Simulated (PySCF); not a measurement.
C3H10OSi, SMILES CC(C)[SiH2]O. Atoms are numbered in the order given.

```xyz
15

Si     0.8712    -0.6146    -0.0715
O      2.0516     0.4591    -0.5851
C     -0.7133     0.2739     0.4593
C     -1.7892    -0.7345     0.8884
C     -1.2138     1.2197    -0.6417
H      0.5968    -1.4866    -1.2462
H      1.3643    -1.4491     1.0707
H      2.4373     1.0363     0.0837
H     -0.4396     0.8829     1.3435
H     -2.7017    -0.2205     1.2360
H     -1.4443    -1.3866     1.7076
H     -2.0838    -1.3851     0.0472
H     -0.4349     1.9363    -0.9459
H     -1.5104     0.6556    -1.5426
H     -2.0955     1.7936    -0.3085
```

Coordinates come from a B3LYP-D3(BJ)/def2-SVP optimisation. One conformer was computed; it need not be the lowest.

Method: PBE/def2-TZVP run with PySCF.

Atomic charges (e):

| atom | meta-Löwdin | Mulliken | Löwdin | IAO |
|---|---|---|---|---|
| Si1 | 0.81 | … | 0.18 | 0.96 |
| O2 | -0.73 | … | -0.13 | -0.77 |
| C3 | -0.30 | … | -0.42 | -0.39 |
| C4 | -0.34 | … | -0.31 | -0.42 |
| C5 | -0.34 | … | -0.31 | -0.43 |
| H6 | -0.10 | -0.04 | -0.03 | -0.13 |
| H7 | -0.12 | -0.06 | -0.04 | -0.15 |
| H8 | 0.34 | 0.30 | 0.17 | 0.36 |
| H9 | 0.11 | 0.07 | 0.15 | 0.14 |
| H10 | 0.11 | 0.12 | 0.12 | 0.14 |
| H11 | 0.11 | 0.12 | 0.13 | 0.14 |
| H12 | 0.11 | 0.12 | 0.13 | 0.14 |
| H13 | 0.12 | 0.12 | 0.13 | 0.15 |
| H14 | 0.11 | 0.11 | 0.13 | 0.14 |
| H15 | 0.11 | 0.11 | 0.12 | 0.14 |

Fill in the missing entries. (Estimate from the structure and the level; the computed values follow.)


- Si1, Mulliken: 0.36
- O2, Mulliken: -0.50
- C3, Mulliken: -0.14
- C4, Mulliken: -0.36
- C5, Mulliken: -0.35

Give the Mayer and Wiberg (Löwdin basis) orders of the bonds. (An estimate is asked for; the answer gives what the named calculation found.)


```tsv
bond	Mayer	Wiberg
Si1–O2	1.18	1.67
Si1–C3	0.97	1.06
C3–C4	0.97	1.26
C3–C5	0.99	1.26
Si1–H6	0.93	0.92
Si1–H7	0.92	0.92
O2–H8	0.89	1.03
C3–H9	0.91	0.79
C4–H10	0.96	0.90
C4–H11	0.96	0.90
C4–H12	0.97	0.90
C5–H13	0.96	0.90
C5–H14	0.96	0.90
C5–H15	0.96	0.90
```
